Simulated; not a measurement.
Numerical settings for the berkelium ion Bk+, [Rn] 5f9 7s1. Calculated with a radial shooting solver on a logarithmic mesh with Libxc functionals: Dirac Kohn-Sham, PBEsol, spin-unpolarised, spherical densities, finite nucleus; open shells are shared between the two j in proportion to 2j + 1; Fermi nuclear charge, rms radius 5.82 fm (estimated from 0.836 A^(1/3) + 0.57 fm). The defaults (mesh step 0.008 in ln r, mesh end at 40 bohr or more with all orbitals vanishing there, Anderson mixing 0.5 over 9 steps, residual threshold near 1e-9 with the energy settled to 1e-9 hartree or 1e-11 of itself, here a cap of 61 iterations) give E = -32191.205 hartree and 7s1/2 at -9.242 eV in 16 iterations. Run on one thread of a shared host, so times are rough (Arm Neoverse V1): 0.24 s of CPU time, 0.24 s wall, 16 iterations on 2398 mesh points. Changes against that run (0 stands for a change within the tolerance of the run):

setting	iterations	converged	E (mhartree)	e(7s1/2) (meV)	CPU (s)
mesh step in ln r 0.2	4	no	diverged	-	0.01
mesh step in ln r 0.005	16	yes	0	0	0.35
mesh step in ln r 0.12	4	no	diverged	-	0.01
mesh end (bohr) 3	14	level above zero	+2.29e+03	+4.03e+04	0.17
mesh end (bohr) 400	16	yes	0	0	0.24
residual threshold 1e-13	23	yes	0	0	0.28
residual threshold 0.001	10	yes	0	+0.246	0.18
mixing 1	14	yes	0	0	0.22
linear mixing, mixing 0.5	33	yes	0	0	0.41
linear mixing, mixing 0.2	61	no	0	0	0.63
mixing history 2	25	yes	0	0	0.3
iteration cap 8	8	no	0	+0.048	0.13

Settled on a wrong energy, with an occupied level pushed above zero by the early mesh end: mesh end (bohr) 3 (+2.29 hartree). Apart from these: no run marked as converged misses the energy by more than 1 mhartree. A mesh that ends early acts as a hard wall.
